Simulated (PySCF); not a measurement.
Isomers of C2H9GeN, mass 120.995 u with the commonest isotopes. Method: PySCF, PBE0-D3(BJ)/def2-SVP geometry optimisation, gas phase. One conformer each, none proved a minimum here; rigid rotors.

**Question.** Order these by rotational constant A, smallest first.
A. `CC[NH][GeH3]` (GeH3(NHEt))
B. `C[N](C)[GeH3]`
C. `[H][Ge]([H])([CH3])[NH]C` (GeH2Me(NHMe))

**Answer.** B (8316 MHz), C (11936 MHz), A (15996 MHz).

**Question.** Order these by rotational constant B, smallest first.
A. `C[N](C)[GeH3]`
B. GeH2Me(NHMe), `[H][Ge]([H])([CH3])[NH]C`
C. GeH3(NHEt) (`C(C)[NH][GeH3]`)

**Answer.** C (1788 MHz), B (2627 MHz), A (2910 MHz).

**Question.** Order these by out-of-plane moment Σ m c² = (Ia + Ib − Ic)/2, smallest first.
A. GeH3(NHEt), `CC[NH][GeH3]`
B. `[H][Ge]([H])([CH3])[NH]C` (GeH2Me(NHMe))
C. `C[N](C)[GeH3]`

**Answer.** B (6.82 u·Å²), C (7.18 u·Å²), A (13.75 u·Å²).

```json
{"SMILES": "C[N](C)[GeH3]", "point group": "–", "Ia (u·Å²)": "60.77", "Ib (u·Å²)": "173.69", "Ic (u·Å²)": "220.10", "κ": "-0.80", "μa (D)": "0.37", "μb (D)": "0.00", "μc (D)": "0.28"}
{"SMILES": "[H][Ge]([H])([H])[NH]CC", "point group": "C1", "Ia (u·Å²)": "31.59", "Ib (u·Å²)": "282.70", "Ic (u·Å²)": "286.80", "κ": "-1.00", "μa (D)": "0.59", "μb (D)": "0.25", "μc (D)": "0.40"}
{"SMILES": "[H][Ge]([H])([CH3])[NH]C", "point group": "–", "Ia (u·Å²)": "42.34", "Ib (u·Å²)": "192.41", "Ic (u·Å²)": "221.10", "κ": "-0.93", "μa (D)": "0.11", "μb (D)": "0.61", "μc (D)": "0.65"}
```

Run times: 3 timed runs behind this (PBE0-D3(BJ)/def2-SVP geometry optimisation; inputs of 13 atoms) took 24 s to 1.8 min of wall time each, on one thread of various AMD EPYC and Arm Neoverse processors. The hosts were shared with other jobs, which can slow a run.
